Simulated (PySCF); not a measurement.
C₄H₉, charge +1, singlet, geometry from GFN2-xTB (a state made from the parent by changing its charge).

The PySCF input:
```python
from pyscf import gto, scf, dft, solvent

mol = gto.M(
    atom='''
C    -0.333674    1.407760   -0.058496
C     0.000000    0.000000   -0.000000
C     1.368614   -0.410506    0.234367
C    -1.034941   -0.997254   -0.175871
H     0.273975    1.901949   -0.824832
H    -0.014901    1.903702    0.865168
H    -1.386932    1.605833   -0.238738
H     2.064487    0.415865    0.352457
H     1.703987   -1.065811   -0.577317
H     1.415111   -1.064057    1.112683
H    -1.544648   -0.838768   -1.132851
H    -0.677555   -2.021698   -0.113719
H    -1.833524   -0.837015    0.557149
''',
    basis='6-31g*',
    charge=1,
    spin=0,
    verbose=4,
)

mf = dft.RKS(mol)
mf.xc = 'pbe0'
mf = mf.PCM()
mf.with_solvent.method = 'IEF-PCM'
mf.with_solvent.eps = 35.688
mf.with_solvent.vdw_scale = 1.4
mf.kernel()
```

Question: Estimate the Mulliken (on the basis functions themselves) charges in atom order that PBE0/6-31G*, IEF-PCM(acetonitrile) (PySCF) returns for this input.

Answer: C1 -0.65, C2 0.34, C3 -0.65, C4 -0.65, H5 0.30, H6 0.30, H7 0.26, H8 0.26, H9 0.30, H10 0.30, H11 0.30, H12 0.26, H13 0.30

Question: Predict the total energy from PBE0/6-31G*, IEF-PCM(acetonitrile).

Answer: -157.4271 Eh

Question: What number of basis functions does PBE0/6-31G*, IEF-PCM(acetonitrile) give?

Answer: 74
